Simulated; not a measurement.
The nitrogen ion N+, configuration [He] 2s1 2p2 3p1 (not the ground configuration).

Method: non-relativistic Kohn-Sham, SCAN, spin-unpolarised, spherical densities, point nucleus; meta-GGA in the generalised Kohn-Sham scheme; computed with a radial shooting solver on a logarithmic mesh with Libxc functionals.

Energy parts (eV):
part                     energy
total                 -1434.421
kinetic                1430.554
electron-nucleus      -3247.813
Hartree                 539.154
exchange-correlation   -156.316

Orbitals (lengths in bohr, moments of r in powers of bohr; r(max) is where P^2 peaks):
orbital  occ.  eigenvalue (eV)    <r^2>  r(max)
1s          2        -420.5395  0.07092  0.1483
2s          1         -42.5348    1.655  0.9640
2p          2         -29.9029    1.692  0.8771
3p          1          -6.3870    21.82   3.879

The highest occupied level is 3p at -6.387 eV. Virial ratio -V/T = 2.00270. Summed over all electrons, <r^2> = 27.00 bohr^2, which gives a Langevin (diamagnetic) susceptibility term of -21.4 x 10^-6 cm^3/mol. The density falls to 0.001 e/bohr^3 at r = 4.51 bohr. The electron density at the nucleus is 203.2 e/bohr^3.

Empty levels of this run are not shown, since the potential may be unsettled where no density lies.

Timing: the run behind this took 0.07 s of wall time on one thread (processor not recorded).
